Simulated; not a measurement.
Cf93+, configuration [He] 2s2 2p1. Calculated with a radial shooting solver on a logarithmic mesh with Libxc functionals: scalar-relativistic Kohn-Sham, SCAN, spin-polarised, spherical densities, finite nucleus; open shells are filled with parallel spins first (spin-orbit coupling, left out, can overturn this in heavy ions); meta-GGA in the generalised Kohn-Sham scheme; Fermi nuclear charge, rms radius 5.84 fm (estimated from 0.836 A^(1/3) + 0.57 fm).

Radial electron density D(r) = 4 pi r^2 rho(r):

```
   r/bohr * D(r) (the largest magnitude, 136, reaches the edge; | marks zero)
 0.001637 |                    *
 0.001816 |                       *
 0.002015 |                          *
 0.002236 |                            *
 0.002481 |                               *
 0.002775 |                                   *
 0.003079 |                                      *
 0.003417 |                                         *
 0.003791 |                                            *
 0.004207 |                                               *
 0.004668 |                                                 *
 0.005179 |                                                   *
 0.005793 |                                                     *
 0.006428 |                                                      *
 0.007132 |                                                      *
 0.007914 |                                                     *
 0.008781 |                                                    *
 0.009744 |                                                 *
   0.0109 |                                             *
  0.01209 |                                         *
  0.01342 |                                     *
  0.01489 |                                 *
  0.01652 |                             *
  0.01833 |                         *
   0.0205 |                       *
  0.02275 |                     *
  0.02525 |                     *
  0.02801 |                      *
  0.03108 |                       *
  0.03449 |                        *
  0.03858 |                         *
   0.0428 |                         *
   0.0475 |                       *
   0.0527 |                    *
  0.05848 |                 *
  0.06489 |             *
    0.072 |         *
  0.08053 |      *
  0.08936 |   *
  0.09915 | *
     0.11 |*
   0.1221 *
   0.1355 *
   0.1515 *
   0.1681 *
   0.1865 *
    0.207 *
   0.2297 *
```

D(r) has 2 maxima, at r = 0.00685, 0.0395 bohr, and minima at 0.0246 bohr, inside which lie 2.14 electrons.

Time and hardware: the calculation behind this took 0.1 s (wall time) on one thread (processor not recorded).
